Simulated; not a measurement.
Results of a calculation; reference values are marked as such.
Species: the oxygen ion O6+. Configuration: 1s1 2p1 (not the ground configuration). Level of theory: scalar-relativistic Kohn-Sham, PBE, spin-polarised, spherical densities, finite nucleus; open shells are filled with parallel spins first; Fermi nuclear charge, rms radius 2.6991 fm (a radial shooting solver on a logarithmic mesh with Libxc functionals).

Normalised radial functions P(r) = r R(r), r in bohr:

```
   r/bohr * 1s up, o 2p up, + 3p up (the largest magnitude, 2.07, reaches the edge; | marks zero, & curves that meet)
 0.008711                             &    *
 0.009666                             &    *
  0.01081                             &     *
    0.012                             &     *
  0.01342                             &      *
  0.01501                             &       *
  0.01665                             &        *
  0.01863                             &        *
  0.02067                             &         *
  0.02312                             &          *
  0.02565                             &           *
  0.02869                             &            *
  0.03209                             &              *
  0.03561                             &               *
  0.03983                             +o               *
   0.0442                             +o                *
  0.04943                             +o                  *
  0.05485                             |&                   *
  0.06135                             |&                    *
  0.06862                             |&                     *
  0.07614                             |+o                     *
  0.08517                             |+o                      *
   0.0945                             |+ o                      *
   0.1057                             | +o                       *
   0.1173                             | + o                      *
   0.1312                             | + o                      *
   0.1467                             |  + o                     *
   0.1628                             |  +  o                   *
   0.1821                             |   +  o                 *
   0.2021                             |   +   o               *
    0.226                             |    +   o            *
   0.2508                             |    +    o         *
   0.2805                             |     +    o      *
   0.3138                             |     +     o  *
   0.3482                             |      +     &
   0.3894                             |      +  *   o
   0.4321                             |      +*      o
   0.4833                             |     *+       o
   0.5363                             |    *+        o
   0.5998                             |  * +         o
   0.6709                             | * +          o
   0.7444                             |*+           o
   0.8327                             +*           o
   0.9239                           + *          o
    1.033                         +   *         o
    1.147                       +     *       o
    1.283                     +       *     o
    1.435                   +         *   o
    1.592                  +          *  o
     1.78                  +          * o
    1.976                   +         *o
     2.21                    +        *o
    2.452                     +       &
    2.743                       +     &
    3.068                         +   &
    3.404                          +  &
    3.807                           + &
    4.224                            +&
    4.725                             &
    5.243                             &
    5.864                             &
```

1s up: eigenvalue -775.31 eV, 0 radial nodes, <r> = 0.189 bohr, 90 % of the charge inside 0.337 bohr. 2p up: eigenvalue -156.79 eV, 0 radial nodes, <r> = 0.696 bohr, 90 % of the charge inside 1.12 bohr. 3p up (empty): eigenvalue -64.328 eV, 1 radial node at r = 0.842 bohr, <r> = 1.80 bohr, 90 % of the charge inside 2.65 bohr.

Cost: the calculation behind this needed 0.08 s of wall time on one thread (processor not recorded).
